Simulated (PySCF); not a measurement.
Screening by computed properties: pick the candidate that meets the target.

Each SMILES stands for a single optimised conformer of the isolated species, non-relativistic unless stated. Electronic properties by PySCF.

The conformers computed, where there is a choice (atom-mapped SMILES and torsion angles):
- `[N:1]#[C:2][C@@H:3]1[CH2:4][C@:5]1([Cl:6])[CH:7]([Cl:8])[Cl:9]`: C4–C5–C7–Cl8 -155°
- `[CH2:1]=[C:2]=[CH:3][SiH:4]([Cl:5])[Cl:6]`: C2–C3–Si4–Cl5 129°
- `[CH:1]#[C:2][C@@H:3]([CH2:4][Cl:5])[C:6](=[CH2:7])[CH3:8]`: C2–C3–C4–Cl5 179°, C2–C3–C6–C7 115°

Question: Wanted: HOMO–LUMO gap below 6.8 eV (B3LYP/def2-SVPD) and electronic spatial extent ⟨r²⟩ about the centre of nuclear charge below 1300 bohr² (B3LYP/def2-SVPD), at GFN2-xTB geometries. Which candidate meets both?
A. `N#CC1=CC(F)=PC=N1`
B. `C([C@H](C(=C)C)CCl)#C`
C. `C([C@@]1(Cl)C[C@H]1C#N)(Cl)Cl`
D. `C=C=C[SiH](Cl)Cl`

Answer: D. Computed values:
| species | HOMO–LUMO gap | electronic spatial extent ⟨r²⟩ about the centre of nuclear charge |
| --- | --- | --- |
| N#CC1=CC(F)=PC=N1 | 4.64 eV | 1341 bohr² |
| C=C=C[SiH](Cl)Cl | 6.71 eV | 1219 bohr² |
| C([C@H](C(=C)C)CCl)#C | 6.89 eV | 1265 bohr² |
| C([C@@]1(Cl)C[C@H]1C#N)(Cl)Cl | 7.35 eV | 1738 bohr² |

Time and hardware: 4 timed runs behind this (TDDFT B3LYP/def2-SVPD; inputs of 10 to 17 atoms) needed 41 to 80 s of wall time each, on one thread of Arm Neoverse N1 or Intel Xeon at 2.7 GHz (where recorded). Some hosts were shared with other jobs, which can slow a run.
